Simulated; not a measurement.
Results of a calculation; reference values are marked as such.
Ionisation ladder of rhodium, from Rh22+ to Rh43+. Each ion is in the ground configuration listed by NIST, and IE = E(next ion) - E(this ion). Level of theory: Dirac Kohn-Sham, BLYP, spin-unpolarised, spherical densities, finite nucleus; open shells fill j = l - 1/2 first; Fermi nuclear charge, rms radius 4.4945 fm (a radial shooting solver on a logarithmic mesh with Libxc functionals).

species	configuration	IE, Delta-SCF (eV)	-e(HOMO) (eV)	HOMO	<r> HOMO (bohr)	IE, NIST (eV)	kind	error (eV)
Rh22+	[Ar] 3d5	1055.9	1022.4	3d5/2	0.332	1061	theory	-5.1
Rh23+	[Ar] 3d4	1130.7	1096.2	3d3/2	0.325	1131	theory	-0.3
Rh24+	[Ar] 3d3	1200.7	1165.4	3d3/2	0.320	1202	theory	-1.3
Rh25+	[Ar] 3d2	1272.2	1236.2	3d3/2	0.315	1274	theory	-1.8
Rh26+	[Ar] 3d1	1345.1	1308.4	3d3/2	0.311	1344	theory	+1.1
Rh27+	[Ar]	1547.6	1514.6	3p3/2	0.347	1544	semi-emp.	+3.6
Rh28+	[Ne] 3s2 3p5	1613.9	1580.6	3p3/2	0.344	1605	semi-emp.	+9.0
Rh29+	[Ne] 3s2 3p4	1680.8	1647.3	3p3/2	0.341	1678	semi-emp.	+3.2
Rh30+	[Ne] 3s2 3p3	1748.4	1714.5	3p3/2	0.338	1763	semi-emp.	-14.6
Rh31+	[Ne] 3s2 3p2	1853.1	1818.3	3p1/2	0.328	1851	semi-emp.	+2.1
Rh32+	[Ne] 3s2 3p1	1922.8	1887.9	3p1/2	0.325	1903	semi-emp.	+19.8
Rh33+	[Ne] 3s2	2067.0	2034.2	3s1/2	0.338	2063	semi-emp.	+4.0
Rh34+	[Ne] 3s1	2131.8	2099.6	3s1/2	0.336	2129.2	semi-emp.	+2.6
Rh35+	[Ne]	5020.4	4925.8	2p3/2	0.122	5018	semi-emp.	+2.4
Rh36+	[He] 2s2 2p5	5211.1	5115.4	2p3/2	0.121	5203	semi-emp.	+8.1
Rh37+	[He] 2s2 2p4	5404.0	5307.2	2p3/2	0.120	5406	semi-emp.	-2.0
Rh38+	[He] 2s2 2p3	5598.6	5501.0	2p3/2	0.119	5600	semi-emp.	-1.4
Rh39+	[He] 2s2 2p2	5963.7	5861.7	2p1/2	0.113	5940	semi-emp.	+23.7
Rh40+	[He] 2s2 2p1	6167.9	6065.8	2p1/2	0.112	6161	semi-emp.	+6.9
Rh41+	[He] 2s2	6461.3	6378.0	2s1/2	0.133	6444	semi-emp.	+17.3
Rh42+	[He] 2s1	6621.2	6543.7	2s1/2	0.132	6623.3	theory	-2.1
Rh43+	[He]	27606	27252	1s1/2	0.0324	27487.0	theory	+119.2

Reference values: NIST Atomic Spectra Database (exp. = measured, semi-emp. = semi-empirical, theory = theoretical value adopted there). Errors are taken from the NIST values before rounding. The ionisation energy per charge of the ion left behind rises most, in proportion, at Rh43+ ([He]), from 153.98 to 627.41 eV. Against the entries that are not theoretical the mean signed error is +0.2 % and the largest +1.0 %. Spin polarisation and multiplet splitting are left out, so open shells lie too high by an amount that depends on their filling.

Beside tabulated values, note that spin-unpolarised runs miss the spin-polarisation part of the exchange energy of open shells.

Time and hardware: 23 timed runs behind this took 0.02 to 0.08 s of wall time each (median 0.05 s), on one thread (processor not recorded).
